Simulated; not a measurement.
`Cl[SiH2]C[SiH2]Cl` + silanol → `[SiH3]OC[SiH2]Cl` + `[SiH3]Cl`  (substitution at a C–Si bond)

Computed with an electronic-structure code on PBE0-D4/def2-TZVP structures; ΔE is electronic, products minus reactants. CBS: MP2 limit from def2 TZ/QZ plus the TZ coupled-cluster correction, frozen cores. This one scheme is used for every species. DFT in def2-TZVPP. B3LYP here is the variant with VWN-RPA as its local correlation; programs differ in this. One conformer a species, not always the lowest.

CCSD(T)/CBS gives +125.0 kJ/mol.

(1) Another level gave +124.0 kJ/mol. Which?
A. r2SCAN/def2-TZVPP
B. HF/def2-TZVPP
C. PBE-D4/def2-TZVPP
D. B3LYP-D4/def2-TZVPP

Largest T1 diagnostic among the species: 0.011.

## Answers

(1) A. r2SCAN 124.0, HF/def2-TZVPP 106.0, B3LYP-D4 113.3, PBE-D4 119.7 kJ/mol.

The D4 term adds +3.0 kJ/mol with B3LYP and +1.6 kJ/mol with PBE0; it sums over pairs of atoms, weighted by their polarisabilities, and B3LYP, whose exchange is more repulsive, gets the larger term. In def2-TZVPP, CCSD(T) changes the Hartree–Fock value by +15.4 kJ/mol (the triples alone add +1.5 kJ/mol) and MP2 changes it by +25.0 kJ/mol.

CCSD(T)/CBS has its own doubt, a few kJ/mol and more with outer-core shells, so smaller differences from it don't rank the levels.

Wall-clock times of runs on species here (5 to 12 atoms): PBE-D4/def2-TZVPP single point (4 runs), 1.1 to 7 s each on 2 to 4 threads; PBE0-D4/def2-TZVP vibrational analysis (3 runs), 13 to 90 s each on 2 threads, plus one NVIDIA H100 GPU for one of the runs. The processor was Arm Neoverse V1 (where recorded). Some hosts and some GPUs were shared with other jobs. The program was a development build.
